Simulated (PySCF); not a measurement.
F$_{4}$Se, charge +1, doublet, geometry from GFN2-xTB (a state made from the parent by changing its charge; the spin is typed, not shown lowest).

PySCF was given this input:
```python
from pyscf import gto, scf, mcscf
import numpy

mol = gto.M(
    atom='''
Se   -0.00456737    0.00273923    0.27574360
F     1.07430462    1.48415275    0.27120091
F     1.02795350   -0.74687612   -0.76474688
F    -1.08318448   -1.47882716    0.26489879
F    -1.00181915    0.73120234   -0.81305084
''',
    basis='sto-3g',
    charge=1,
    spin=1,
    verbose=4,
)

mf = scf.ROHF(mol)
mf.kernel()
mc = mcscf.CASSCF(mf, 6, 5)
mc.fix_spin_(ss=0.75)
mc.kernel()
occ = numpy.linalg.eigvalsh(mc.fcisolver.make_rdm1(mc.ci, mc.ncas, mc.nelecas))[::-1]
ss = mc.fcisolver.spin_square(mc.ci, mc.ncas, mc.nelecas)[0]
print('natural occupations', occ.round(4), ' <S^2>', round(ss, 4))
```

Q: What is the computed SCF-reference Mulliken (on the basis functions themselves) charges in atom order (CASSCF(5,6)/STO-3G run with PySCF)?

A: Se1 1.35, F2 -0.04, F3 -0.14, F4 -0.04, F5 -0.14

Q: Predict the natural occupations of the active orbitals from CASSCF(5,6)/STO-3G.

A: 1.95, 1.89, 1.00, 0.11, 0.05, 0.00

Q: Estimate the nuclear repulsion energy that CASSCF(5,6)/STO-3G returns for this input.

A: 471.8728 Eh

Q: Give the number of basis functions at the level CASSCF(5,6)/STO-3G.

A: 38

Q: What total energy does CASSCF(5,6)/STO-3G give?

A: -2765.2732 Eh

These values belong to the state on which the SCF converged, which isn't shown to be the lowest.
